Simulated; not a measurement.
`C[CH2][SbH][SH]` + `C[SiH3]` → `C[SiH2][SbH][SH]` + `CC`  (formal exchange of groups at the Sb–C bond)

Computed with an electronic-structure code on PBE0-D4/def2-TZVP structures; ΔE is electronic, products minus reactants. CBS: MP2 limit from def2 TZ/QZ plus the TZ coupled-cluster correction, frozen cores. This one scheme is used for every species. Functionals use def2-TZVPP. B3LYP here is the variant with VWN-RPA as its local correlation; programs differ in this. def2 core potentials past Kr. For Sb outer-core shells are correlated without core-valence functions, which leaves a few kJ/mol of doubt a bond. One conformer a species, not always the lowest.

`C[CH2][SbH][SH]`:

```xyz
11

C     1.589   -0.385   -0.624
C     0.406   -0.383    0.328
Sb   -1.412    0.286   -0.645
S    -2.618    0.847    1.387
H     1.416   -1.030   -1.491
H     2.494   -0.749   -0.128
H     1.806    0.619   -0.999
H     0.573    0.272    1.184
H     0.196   -1.383    0.713
H    -0.807    1.878   -0.836
H    -3.644    0.028    1.110
```

`C[SiH3]`:

```xyz
8

C     0.253   -0.272   -0.915
Si   -0.227    0.243    0.818
H    -0.244   -1.203   -1.194
H     1.332   -0.428   -0.988
H    -0.029    0.495   -1.639
H    -1.697    0.453    0.917
H     0.451    1.513    1.197
H     0.161   -0.802    1.804
```

`C[SiH2][SbH][SH]`:

Z-matrix (Å, degrees):
```
C
Si 1 1.871
H 1 1.092 2 110.8
H 1 1.092 2 110.9 3 120.3
H 1 1.092 2 110.0 3 -119.9
Sb 2 2.578 1 109.0 3 176.0
H 2 1.490 1 110.7 3 57.1
H 2 1.491 1 111.2 3 -63.3
S 6 2.439 2 92.2 1 -69.0
H 6 1.713 2 92.1 1 -165.4
H 9 1.344 6 96.7 2 -41.6
```

`CC`:

```xyz
8

C     0.045    0.600   -0.463
C    -0.045   -0.600    0.463
H    -0.255    0.340   -1.482
H    -0.603    1.413   -0.128
H     1.064    0.991   -0.511
H     0.255   -0.340    1.482
H     0.603   -1.413    0.128
H    -1.064   -0.991    0.511
```

```tsv
level	ΔE (kJ/mol)	difference from CCSD(T)/CBS
r2SCAN-D4	-58.9	-5.9
PBE0-D4	-64.2	-11.2
B3LYP-D4	-58.2	-5.2
ωB97M-V	-55.7	-2.7
B2PLYP	-52.9	0.1
PBE	-61.1	-8.1
r2SCAN	-58.3	-5.3
B3LYP	-54.8	-1.8
HF/def2-TZVPP	-53.0	0.0
MP2/def2-TZVPP	-49.5	3.5
SCS-MP2/def2-TZVPP	-46.5	6.5
CCSD/def2-TZVPP	-50.1	2.9
CCSD(T)/def2-TZVPP	-49.9	3.1
HF/def2-QZVPP	-51.8	1.2
HF/CBS(def2)	-51.6	1.4
MP2/CBS(def2)	-52.5	0.5
CCSD(T)/CBS	-53.0	0
```

Largest T1 diagnostic among the species: 0.013.

The D4 term adds −3.3 kJ/mol with B3LYP and −2.1 kJ/mol with PBE0; it sums over pairs of atoms, weighted by their polarisabilities, and B3LYP, whose exchange is more repulsive, gets the larger term. In def2-TZVPP, CCSD(T) changes the Hartree–Fock value by +3.1 kJ/mol (the triples alone add +0.3 kJ/mol) and MP2 changes it by +3.5 kJ/mol.

CCSD(T)/CBS has its own doubt, a few kJ/mol and more with outer-core shells, so smaller differences from it don't rank the levels.

Wall-clock times of runs on species here (8 to 11 atoms): PBE0-D4/def2-TZVPP single point (4 runs), 0.65 to 3.4 s each on 2 to 4 threads; B97M-V/def2-TZVPP single point (3 runs), 1.8 to 4.8 s each on 2 to 4 threads; wB97M-V/def2-TZVPP single point (4 runs), 2.7 to 13 s each on 2 to 4 threads; PBE0-D4/def2-TZVP relaxation (4 runs), 2.7 to 38 s each on 2 to 4 threads; PBE0-D4/def2-TZVP vibrational analysis (3 runs), 18 s to 1.7 min each on 2 to 4 threads; CCSD(T)/def2-QZVPP single point, 4.8 min on 2 threads. They ran on various Arm Neoverse and Intel Xeon processors (where recorded). Some hosts were shared, so the times are rough. The program was a development build.
